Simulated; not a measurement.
Basis sets compared for TaS(OiPr)3 (C9H21O3STa). Charge 0, multiplicity 1. Geometry PBE-D4/def2-SVP. The program on 2 threads of AMD EPYC 7R13 on a shared host and a share (18 GiB) of an NVIDIA H100 80GB HBM3; times are rough, and most runs start from earlier orbitals.

```xyz
35

Ta    0.213    0.049   -0.220
S    -1.229    1.707   -0.377
O     1.987    0.722   -0.373
C     2.798    1.899   -0.283
C     2.593    2.565    1.077
C     2.493    2.828   -1.456
H     3.852    1.542   -0.361
H     1.543    2.912    1.176
H     3.263    3.441    1.192
H     2.808    1.853    1.899
H     2.653    2.305   -2.420
H     1.437    3.166   -1.411
H     3.151    3.720   -1.430
O    -0.129   -1.197   -1.617
C    -1.099   -1.663   -2.559
C    -2.377   -2.068   -1.827
C    -0.479   -2.801   -3.365
H    -1.329   -0.812   -3.241
H    -2.174   -2.902   -1.124
H    -3.154   -2.399   -2.546
H    -2.781   -1.209   -1.253
H     0.454   -2.467   -3.858
H    -0.236   -3.656   -2.702
H    -1.182   -3.153   -4.147
O    -0.019   -0.782    1.474
C    -0.758   -0.777    2.700
C    -2.234   -1.041    2.413
C    -0.518    0.537    3.440
H    -0.345   -1.618    3.303
H    -2.655   -0.220    1.796
H    -2.813   -1.104    3.357
H    -2.362   -1.995    1.863
H     0.565    0.694    3.616
H    -0.904    1.388    2.841
H    -1.033    0.536    4.421
```

In the def2 sets Ta takes a core potential; there is no spin–orbit coupling. Single mean-field runs in def2-TZVP are fitted with def2-universal-jkfit.

Binding counts from free atoms (Ta quartet, S triplet, O triplet, C triplet, H doublet) in the same basis, without a counterpoise term.

| level | functions | energy (Eh) | HOMO (eV) | LUMO (eV) | binding per atom (eV) | wall time |
| --- | --- | --- | --- | --- | --- | --- |
| PBE-D4/def2-SVP | 323 | -1035.3478 | -5.81 | -1.48 | 4.45 | 2.8 s |
| PBE0-D4/def2-SVP | 323 | -1035.3896 | -7.00 | -0.74 | 4.36 | 3.9 s |

(1) Estimate the rows for PBE-D4/def2-TZVP, PBE0-D4/def2-TZVP.

Results:

(1) 
| level | functions | energy (Eh) | HOMO (eV) | LUMO (eV) | binding per atom (eV) | wall time |
| --- | --- | --- | --- | --- | --- | --- |
| PBE-D4/def2-TZVP | 575 | -1036.1418 | -5.84 | -1.59 | 4.40 | 3.2 s |
| PBE0-D4/def2-TZVP | 575 | -1036.1748 | -6.99 | -0.79 | 4.32 | 4 s |
